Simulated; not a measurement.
Question: Successive ionisation energies (eV) of one element, from differences of total energies of ions in their ground configurations, starting at charge 22: 616.33, 645.41, 674.36, 798.62, 833.17, 963.86, 1019.4, 1076.1, 1133.8, 1192.5, 1252.1, 1312.8, 1389.5, 1453.0, 1517.6, 1583.1, 1649.5, 1716.8, 1785.0, 2137.2, 2201.7, 2266.6. Method: scalar-relativistic Kohn-Sham, PBEsol, spin-polarised, spherical densities, finite nucleus; open shells are filled with parallel spins first (spin-orbit coupling, left out, can overturn this in heavy ions); Fermi nuclear charge, rms radius 5.6951 fm; computed with a radial shooting solver on a logarithmic mesh with Libxc functionals. Which element is it?

Answer: Francium (Z = 87). The first species listed is Fr22+ in [Kr] 4d10 4f14 5s2 5p3, the last Fr43+ in [Kr] 4d8.

Run times: 23 timed runs behind this needed 0.19 to 0.28 s of wall time each (median 0.22 s), on one thread (processor not recorded).
